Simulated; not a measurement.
Reactions of `CBC[SiH2]O`.

Gas-phase electronic energies from the program, PBE0-D4/def2-TZVP geometries. CBS: MP2 limit from def2 TZ/QZ plus the TZ coupled-cluster correction, frozen cores. This one scheme is used for every species. DFT in def2-TZVPP. Scalar relativity is left out up to krypton. Each species was taken in one conformer, which may not be the lowest.

| reaction | r2SCAN-D4 (kcal/mol) |
| --- | --- |
| `CBC[SiH2]O` + `[CH3][Al]([OH])[OH]` → `BC[SiH2]O` + `C[O][Al]([CH3])[OH]` | 27.4 |
| `CBC[SiH2]O` → `BOC[SiH2]C` | 20.2 |
| `CBC[SiH2]O` → `B[SiH](C)CO` | 63.1 |
| `CBC[SiH2]O` + `C[SiH2][NH][ZnH]` → `O[SiH2][NH][ZnH]` + `CBC[SiH2]C` | -5.1 |
| `CBC[SiH2]O` + `O[Si](F)(F)F` → `CB[Si](F)(F)F` + `OC[SiH2]O` | 65.2 |
| `CBC[SiH2]O` + `CO[SiH2]SC` → `CO[SiH2]S[SiH2]O` + `CBCC` | -16.3 |
| `CBC[SiH2]O` + H–F → `CBCF` + `O[SiH3]` | 27.1 |
| `CBC[SiH2]O` + `S[SiH2]Cl` → `O[SiH2][SiH](S)Cl` + `CBC` | 3.8 |
| `CBC[SiH2]O` + `O[SiH](Cl)Cl` → `O[SiH2]O[SiH](Cl)Cl` + `CBC` | -26.1 |
| `CBC[SiH2]O` + `CC(=O)O` → `CBOC(C)=O` + `C[SiH2]O` | -21.3 |

Task: Give the CCSD(T)/CBS values in the same order. (Estimate.)

Result: Computed: 27.4, 20.0, 62.9, -5.0, 65.6, -16.0, 29.7, 5.2, -26.8, -22.1 kcal/mol.

Largest T1 diagnostic: 0.015, for `CC(=O)O`.

Wall times of runs on species here: PBE0-D4/def2-TZVP vibrational analysis (20 runs), 1.2 s to 3.7 min each. They ran on 2 to 4 threads of various AMD EPYC, Arm Neoverse and Intel Xeon processors (where recorded), plus one NVIDIA H100 GPU for one of the runs. Some shared hosts and GPUs; development build.
